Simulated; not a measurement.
Task: Coulomb parameter of the 4f shell of the holmium ion Ho+ in the model configuration [Xe] 4f10 6s1 6p1, as a second difference U = [E(n + 0.25) + E(n - 0.25) - 2 E(n)] / (0.25)^2 with all orbitals relaxed. "Bare": the charge of the atom changes with n. "Screened": the 6p shell takes up the change at fixed total charge, which measures U(4f,4f) + U(6p,6p) - 2 U(4f,6p). Calculated with a radial shooting solver on a logarithmic mesh with Libxc functionals: Dirac Kohn-Sham, PBE, spin-unpolarised, spherical densities, finite nucleus; open shells are shared between the two j in proportion to 2j + 1; Fermi nuclear charge, rms radius 5.2022 fm. Estimate both.

Result: U(bare) = 16.758 eV, U(screened by 6p) = 9.074 eV, against the Slater integral F0(4f,4f) = 31.969 eV with frozen orbitals.

Run times: 5 timed runs behind this took 0.12 to 0.13 s of wall time each (median 0.13 s), on one thread (processor not recorded).
